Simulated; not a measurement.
Values are calculated unless marked as measured or tabulated.
Ni+, configuration [Ar] 3d9. Code: a radial shooting solver on a logarithmic mesh with Libxc functionals. Model: scalar-relativistic Kohn-Sham, XLYP, spin-unpolarised, spherical densities, finite nucleus; Fermi nuclear charge, rms radius 3.7757 fm.

Local quantities along the radius. ELF = 1/(1 + alpha^2) is the electron localisation function; alpha = (tau - tau_W)/tau_unif compares the Pauli kinetic energy density with that of the uniform gas; s = |grad rho|/(2 (3 pi^2)^(1/3) rho^(4/3)) is the reduced gradient; r v_xc is r times the local exchange-correlation potential (hartree bohr). tau is taken from the large components.

r (bohr)    ELF    alpha       s    r v_xc
0.001786  1.000  0.01683  0.5168  -0.08988
0.002047  1.000  0.01686  0.5007  -0.09528
0.002364  1.000  0.01698  0.4865   -0.1020
0.002708  1.000  0.01718  0.4754   -0.1093
0.003128  1.000  0.01752  0.4661   -0.1182
0.003583  1.000  0.01795  0.4593   -0.1278
0.004138  1.000  0.01856  0.4541   -0.1394
0.004741  1.000  0.01929  0.4510   -0.1518
0.005475  1.000  0.02029  0.4496   -0.1665
0.006273  1.000  0.02147  0.4500   -0.1820
0.007187  0.999  0.02294  0.4522   -0.1992
0.0083    0.999  0.02492  0.4564   -0.2193
0.009509  0.999  0.02731  0.4624   -0.2401
0.01098   0.999  0.03056  0.4710   -0.2640
0.01258   0.999  0.03457  0.4815   -0.2883
0.01453   0.998  0.04019  0.4955   -0.3156
0.01665   0.998  0.04737  0.5117   -0.3426
0.01923   0.997  0.05786  0.5326   -0.3720
0.02203   0.995  0.07189  0.5563   -0.4000
0.02524   0.992  0.09206  0.5843   -0.4275
0.02914   0.985   0.1240  0.6189   -0.4550
0.03339   0.972   0.1705  0.6562   -0.4785
0.03856   0.942   0.2482  0.6989   -0.4997
0.04418   0.882   0.3654  0.7385   -0.5156
0.05102   0.760   0.5620  0.7704   -0.5278
0.05845   0.588   0.8379  0.7754   -0.5358
0.06751   0.407    1.206  0.7316   -0.5422
0.07734   0.305    1.509  0.6313   -0.5496
0.08861   0.285    1.586  0.4935   -0.5664
0.1023    0.349    1.367  0.3637   -0.6096
0.1172    0.480    1.041  0.3004   -0.6757
0.1354    0.640   0.7493  0.3010   -0.7515
0.1551    0.751   0.5762  0.3471   -0.8116
0.1792    0.808   0.4879  0.4263   -0.8546
0.2053    0.810   0.4835  0.5208   -0.8719
0.237     0.744   0.5862  0.6331   -0.8637
0.2716    0.573   0.8631  0.7261   -0.8353
0.3111    0.335    1.410  0.7414   -0.7982
0.3593    0.198    2.012  0.5846   -0.7651
0.4117    0.220    1.881  0.3472   -0.7787
0.4754    0.395    1.236  0.2175   -0.8912
0.5447    0.606   0.8065  0.2347    -1.001
0.6291    0.733   0.6040  0.3189    -1.073
0.7207    0.770   0.5466  0.4184    -1.099
0.8323    0.755   0.5701  0.5336    -1.089
0.9536    0.696   0.6615  0.6519    -1.049
1.093     0.591   0.8320  0.7807   -0.9876
1.262     0.442    1.124  0.9270   -0.9104
1.446     0.301    1.524   1.071   -0.8353
1.669     0.188    2.076   1.234   -0.7600
1.913     0.120    2.703   1.414   -0.6938
2.209     0.075    3.504   1.669   -0.6274
2.531     0.047    4.517   2.021   -0.5687
2.923     0.026    6.151   2.582   -0.5143
3.348     0.013    8.725   3.393   -0.4748
3.836     0.006    13.28   4.668   -0.4517
4.43      0.002    22.80   6.972   -0.4250
5.076     0.001    42.57   10.91   -0.3100
5.862     0.000    94.84   18.69   -0.1858
6.716     0.000    233.5   33.26   -0.1302

On this mesh the ELF has minima near r = 0.089, 0.36 bohr, which separate the shells, and maxima near 0.21 (0.81), 0.72 (0.77).

Timing: the run behind this took 0.11 s (wall time) on one thread of Intel Xeon Platinum 8488C. The host was shared with other jobs, which can slow a run.
